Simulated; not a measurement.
All-electron atom: Es II in [Rn] 5f10.5 6d0.5 7s1 (fractional occupations, a model configuration).

All-electron calculation, Dirac Kohn-Sham, PBE, spin-unpolarised, spherical densities, finite nucleus; open shells are shared between the two j in proportion to 2j + 1; Fermi nuclear charge, rms radius 5.85 fm (estimated from 0.836 A^(1/3) + 0.57 fm). Program: a radial shooting solver on a logarithmic mesh with Libxc functionals.

Energy parts (eV):
total: -924350.23
kinetic: 1181310.89
electron-nucleus: -2431081.36
Hartree: 340377.91
exchange-correlation: -14957.68

Orbitals (lengths in bohr, moments of r in powers of bohr; r(max) is where P^2 peaks; r(90%) holds 90 % of the orbital's charge):
| orbital | occ. | eigenvalue (eV) | <r> | <r^2> | r(90%) | r(max) |
|---|---|---|---|---|---|---|
| 1s1/2 | 2 | -138596.2 | 0.01220 | 0.0002116 | 0.0228 | 0.007067 |
| 2s1/2 | 2 | -26641.67 | 0.05032 | 0.003076 | 0.0801 | 0.04325 |
| 2p1/2 | 2 | -25794.77 | 0.04025 | 0.002077 | 0.0689 | 0.03013 |
| 2p3/2 | 4 | -20245.83 | 0.05148 | 0.003233 | 0.0838 | 0.04002 |
| 3s1/2 | 2 | -6885.352 | 0.1315 | 0.01996 | 0.195 | 0.1226 |
| 3p1/2 | 2 | -6489.485 | 0.1229 | 0.01776 | 0.187 | 0.1129 |
| 3p3/2 | 4 | -5186.551 | 0.1430 | 0.02379 | 0.214 | 0.1323 |
| 3d3/2 | 4 | -4561.246 | 0.1227 | 0.01768 | 0.191 | 0.1011 |
| 3d5/2 | 6 | -4308.932 | 0.1285 | 0.01926 | 0.198 | 0.1062 |
| 4s1/2 | 2 | -1832.569 | 0.2839 | 0.09117 | 0.407 | 0.2720 |
| 4p1/2 | 2 | -1648.270 | 0.2809 | 0.08997 | 0.407 | 0.2671 |
| 4p3/2 | 4 | -1296.210 | 0.3193 | 0.1158 | 0.461 | 0.3039 |
| 4d3/2 | 4 | -1004.350 | 0.3132 | 0.1130 | 0.463 | 0.2906 |
| 4d5/2 | 6 | -941.4861 | 0.3243 | 0.1209 | 0.478 | 0.3008 |
| 4f5/2 | 6 | -556.9431 | 0.3076 | 0.1100 | 0.473 | 0.2515 |
| 4f7/2 | 8 | -539.5959 | 0.3129 | 0.1137 | 0.480 | 0.2559 |
| 5s1/2 | 2 | -425.5427 | 0.5787 | 0.3746 | 0.816 | 0.5545 |
| 5p1/2 | 2 | -349.7525 | 0.5963 | 0.3996 | 0.847 | 0.5660 |
| 5p3/2 | 4 | -259.4239 | 0.6772 | 0.5149 | 0.962 | 0.6396 |
| 5d3/2 | 4 | -148.2226 | 0.7420 | 0.6255 | 1.08 | 0.6782 |
| 5d5/2 | 6 | -134.8076 | 0.7698 | 0.6732 | 1.12 | 0.7014 |
| 5f5/2 | 4.5 | -14.3121 | 1.111 | 1.523 | 1.78 | 0.8370 |
| 5f7/2 | 6 | -12.4750 | 1.153 | 1.652 | 1.86 | 0.8546 |
| 6s1/2 | 2 | -66.2676 | 1.275 | 1.819 | 1.82 | 1.164 |
| 6p1/2 | 2 | -43.7132 | 1.420 | 2.272 | 2.05 | 1.260 |
| 6p3/2 | 4 | -29.6394 | 1.693 | 3.238 | 2.46 | 1.475 |
| 6d3/2 | 0.2 | -7.4614 | 2.784 | 9.204 | 4.38 | 2.092 |
| 6d5/2 | 0.3 | -6.7804 | 2.984 | 10.57 | 4.71 | 2.237 |
| 7s1/2 | 1 | -9.9092 | 3.474 | 13.56 | 5.04 | 3.021 |

The highest occupied level is 6d5/2 at -6.780 eV. The density falls to 0.001 e/bohr^3 at r = 4.49 bohr. The electron density at the nucleus is 1.12e+07 e/bohr^3. Summed over all electrons, <r^2> = 70.57 bohr^2, which gives a Langevin (diamagnetic) susceptibility term of -55.9 x 10^-6 cm^3/mol.

Timing: the calculation behind this needed 0.19 s of wall time on one thread (processor not recorded).
